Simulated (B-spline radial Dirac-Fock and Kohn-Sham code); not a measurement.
# X-ray form factors of polonium in several charge states

The computed values come from a radial atomic solver: configuration-average Dirac-Fock orbitals.

Configurations: Po [Xe] 4f14 5d10 6s2 6p4; Po³⁺ [Xe] 4f14 5d10 6s2 6p1; Po⁵⁺ [Xe] 4f14 5d10 6s1; Po⁶⁺ [Xe] 4f14 5d10; Po⁷⁺ [Xe] 4f14 5d9. The first column is f₀ of Po, the others are differences from it.

| s (Å⁻¹) | Po | Δ Po³⁺ | Δ Po⁵⁺ | Δ Po⁶⁺ | Δ Po⁷⁺ |
| --- | --- | --- | --- | --- | --- |
| 0 | 84.000 | -3.000 | -5.000 | -6.000 | -7.000 |
| 0.1 | 79.273 | -1.312 | -2.591 | -3.314 | -4.167 |
| 0.2 | 70.846 | +0.137 | -0.054 | -0.264 | -0.778 |
| 0.3 | 63.103 | +0.186 | +0.381 | +0.467 | +0.283 |
| 0.4 | 56.296 | +0.011 | +0.127 | +0.230 | +0.245 |
| 0.5 | 50.376 | -0.049 | -0.058 | -0.036 | +0.045 |
| 0.7 | 41.078 | -0.011 | -0.054 | -0.093 | -0.057 |
| 0.9 | 34.218 | +0.011 | +0.017 | +0.016 | +0.005 |
| 1.1 | 28.745 | +0.006 | +0.023 | +0.038 | +0.022 |
| 1.4 | 22.445 | -0.002 | -0.001 | +0.002 | -0.002 |
